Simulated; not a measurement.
Input:

Input:
```yaml
crystal:
  periodic: [false, false, false]
  atoms:
    - {symbol: W, position_ang: [-0.00000000, -0.00000000, -0.41228365]}
    - {symbol: O, position_ang: [0.00000000, 0.00000000, 2.67972583]}
    - {symbol: C, position_ang: [0.00000000, 0.00000000, 1.51186396]}
basis:
  gaussian:
    orbitals: def2-SVPD
total_charge: -1
magnetization: {spin_polarized: true, initial_magnetization: 3}
correlation: {method: ccsd_t, electrons: outside_noble_gas}
```

### Question
Which total energy does the run end on?

### Answer
-179.44114 Eh (CCSD(T)/def2-SVPD). The basis has 78 functions.

This state (charge -1, quartet) is run at the relaxed geometry of the species with charge 0 and multiplicity 5.

The determinant is spin-contaminated: <S^2> is 4.92 against 3.75 for a pure state.
